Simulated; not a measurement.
All-electron atom: Pu11+ in [Xe] 4f14 5d9 6s2 6p4 (not the ground configuration).

Calculated with a radial shooting solver on a logarithmic mesh with Libxc functionals: scalar-relativistic Kohn-Sham, PBEsol, spin-polarised, spherical densities, finite nucleus; open shells are filled with parallel spins first (spin-orbit coupling, left out, can overturn this in heavy ions); Fermi nuclear charge, rms radius 5.8948 fm.

Energy parts (eV):
total: -802951.52
kinetic: 951670.58
electron-nucleus: -2023719.24
Hartree: 282046.75
exchange-correlation: -12949.61

Orbitals (lengths in bohr, moments of r in powers of bohr):
orbital	occ.	eigenvalue (eV)	<1/r>	<r^4>
1s up	1	-122329.3	127.4	1.749e-07
1s down	1	-122329.1	127.4	1.749e-07
2s up	1	-23222.82	30.05	0.00002369
2s down	1	-23222.50	30.05	0.00002369
2p up	3	-19198.00	24.82	0.00002200
2p down	3	-19197.67	24.82	0.00002200
3s up	1	-6050.040	11.06	0.0008340
3s down	1	-6049.826	11.06	0.0008339
3p up	3	-4937.965	9.596	0.001009
3p down	3	-4937.734	9.596	0.001009
3d up	5	-4000.945	8.882	0.0007810
3d down	5	-4000.656	8.882	0.0007810
4s up	1	-1702.694	4.840	0.01662
4s down	1	-1702.321	4.839	0.01662
4p up	3	-1339.122	4.237	0.02327
4p down	3	-1338.752	4.237	0.02326
4d up	5	-983.2449	3.829	0.02895
4d down	5	-982.8254	3.830	0.02892
4f up	7	-610.4065	3.492	0.03178
4f down	7	-609.9669	3.493	0.03169
5s up	1	-525.3108	2.222	0.2783
5s down	1	-523.9730	2.223	0.2777
5p up	3	-409.1593	1.928	0.4424
5p down	3	-407.6976	1.930	0.4407
5d up	5	-287.9838	1.645	0.7823
5d down	4	-286.3583	1.647	0.7753
6s up	1	-208.4760	1.082	3.953
6s down	1	-205.8999	1.085	3.944
6p up	3	-171.0062	0.9412	6.514
6p down	1	-168.3049	0.9406	6.585

The highest occupied level is 6p down at -168.30 eV. The spin density at the nucleus is -40.90 e/bohr^3 (1s -6.75, 2s -3.36, 3s 2.22, 4s 4.98, 5s -15.24, 6s -22.75). Summed over all electrons, <r^2> = 27.73 bohr^2, which gives a Langevin (diamagnetic) susceptibility term of -22 x 10^-6 cm^3/mol. The density falls to 0.001 e/bohr^3 at r = 2.70 bohr. The electron density at the nucleus is 8.016e+06 e/bohr^3 (large components only). Spin moment in Bohr magnetons: 3.

The run behind this needed 0.31 s of wall time on one thread (processor not recorded).
